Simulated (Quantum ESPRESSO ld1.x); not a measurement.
Species: the fermium ion Fm46+. Configuration: [Kr] 4d10 4f8.

Method: Dirac Kohn-Sham, PBEsol, spin-unpolarised, spherical densities, point nucleus; open shells are shared between the two j in proportion to 2j + 1; computed with ld1.x of Quantum ESPRESSO 7.5.

Energy parts (Ry):
total: -67222.18
kinetic: 87834.56
electron-nucleus: -170362.63
Hartree: 16249.55
exchange-correlation: -943.66

Orbitals (lengths in bohr, moments of r in powers of bohr; r(max) is where P^2 peaks):
\begin{tabular}{lrrrrrrr}
orbital & occ. & eigenvalue (Ry) & <r^4> & <r^2> & <1/r> & r(max) & small-component weight \\ \hline
1s1/2 & 2 & -10620.8 & 1.230e-07 & 0.0002040 & 144.9 & 0.0069 & 1.56e-01 \\
2s1/2 & 2 & -2165.33 & 0.00001594 & 0.002963 & 37.36 & 0.042 & 3.74e-02 \\
2p1/2 & 2 & -2097.30 & 8.883e-06 & 0.002002 & 37.16 & 0.030 & 3.75e-02 \\
2p3/2 & 4 & -1666.75 & 0.00001964 & 0.003158 & 25.12 & 0.040 & 3.05e-02 \\
3s1/2 & 2 & -664.716 & 0.0005579 & 0.01914 & 13.46 & 0.120 & 1.31e-02 \\
3p1/2 & 2 & -634.253 & 0.0004656 & 0.01704 & 13.33 & 0.111 & 1.30e-02 \\
3p3/2 & 4 & -531.967 & 0.0008199 & 0.02293 & 10.13 & 0.130 & 1.10e-02 \\
3d3/2 & 4 & -486.219 & 0.0005045 & 0.01699 & 10.02 & 0.100 & 1.08e-02 \\
3d5/2 & 6 & -466.539 & 0.0005888 & 0.01852 & 9.445 & 0.104 & 1.04e-02 \\
4s1/2 & 2 & -271.234 & 0.009643 & 0.08262 & 5.977 & 0.264 & 5.24e-03 \\
4p1/2 & 2 & -257.291 & 0.009436 & 0.08090 & 5.866 & 0.257 & 5.14e-03 \\
4p3/2 & 4 & -226.980 & 0.01486 & 0.1022 & 4.777 & 0.292 & 4.41e-03 \\
4d3/2 & 4 & -205.753 & 0.01383 & 0.09650 & 4.634 & 0.277 & 4.22e-03 \\
4d5/2 & 6 & -200.107 & 0.01549 & 0.1024 & 4.433 & 0.286 & 4.05e-03 \\
4f5/2 & 3.42857 & -173.254 & 0.01173 & 0.08550 & 4.238 & 0.234 & 3.74e-03 \\
4f7/2 & 4.57143 & -171.556 & 0.01233 & 0.08788 & 4.164 & 0.236 & 3.67e-03 \\
\end{tabular}

The highest occupied level is 4f7/2 at -2334.1 eV. For comparison, the ionisation energy in NIST's Atomic Spectra Database is 2300 eV (theoretical). In exact Kohn-Sham theory the highest level is minus the ionisation energy, but local and semilocal functionals leave it too shallow, through self-interaction and a potential that decays too fast; potentials with the right tail come closer.

Beside tabulated values, note that spin-unpolarised runs miss the spin-polarisation part of the exchange energy of open shells.

Timing: the calculation behind this took 0.73 s on one thread (processor not recorded).
